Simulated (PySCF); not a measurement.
# Electron correlation in Pa⁷³⁺ (protactinium, charge +73)

Starting occupation: [Ar]. All numbers are calculated (PySCF 2.14, X2C-1e with screened-nucleus spin-orbit coupling, Gaussian nucleus, in an even-tempered Gaussian basis (17 s from 28 bohr⁻², ratio 2.4; 15 p from 36 bohr⁻², ratio 2.4; 4 d from 130 bohr⁻², ratio 2.6; 4 f from 190 bohr⁻², ratio 2.6)). Frozen: 1s2; 16 electrons correlated; the 50 highest virtual spinors left out.

MP2 pair energies summed by pair of shells (mhartree):

```json
{"pair": "3p1/2-3p3/2", "energy": "-91.59", "share (%)": "12.4"}
{"pair": "2p1/2-2p3/2", "energy": "-88.54", "share (%)": "12.0"}
{"pair": "3p3/2-3p3/2", "energy": "-88.45", "share (%)": "12.0"}
{"pair": "2p3/2-2p3/2", "energy": "-86.80", "share (%)": "11.8"}
{"pair": "2p3/2-3p3/2", "energy": "-59.13", "share (%)": "8.0"}
{"pair": "2p3/2-2s1/2", "energy": "-40.52", "share (%)": "5.5"}
{"pair": "2p3/2-3p1/2", "energy": "-39.64", "share (%)": "5.4"}
{"pair": "3p1/2-3p1/2", "energy": "-27.60", "share (%)": "3.7"}
{"pair": "2p1/2-3p3/2", "energy": "-27.03", "share (%)": "3.7"}
{"pair": "3p3/2-3s1/2", "energy": "-26.41", "share (%)": "3.6"}
{"pair": "2p1/2-2s1/2", "energy": "-23.26", "share (%)": "3.2"}
{"pair": "2p1/2-2p1/2", "energy": "-22.82", "share (%)": "3.1"}
{"pair": "2p3/2-3s1/2", "energy": "-18.45", "share (%)": "2.5"}
{"pair": "3p1/2-3s1/2", "energy": "-15.94", "share (%)": "2.2"}
{"pair": "2s1/2-3p3/2", "energy": "-15.00", "share (%)": "2.0"}
{"pair": "2p1/2-3p1/2", "energy": "-14.45", "share (%)": "2.0"}
{"pair": "2s1/2-2s1/2", "energy": "-13.02", "share (%)": "1.8"}
{"pair": "3s1/2-3s1/2", "energy": "-10.90", "share (%)": "1.5"}
{"pair": "2s1/2-3p1/2", "energy": "-10.72", "share (%)": "1.5"}
{"pair": "2p1/2-3s1/2", "energy": "-8.56", "share (%)": "1.2"}
{"pair": "2s1/2-3s1/2", "energy": "-8.25", "share (%)": "1.1"}
```

Total MP2 correlation energy: -737.06 mhartree.

At this charge the one-electron X2C treatment keeps the bare 1/r₁₂, with no two-electron picture change or Breit term. The effect here is smaller than on the frozen 1s shell.
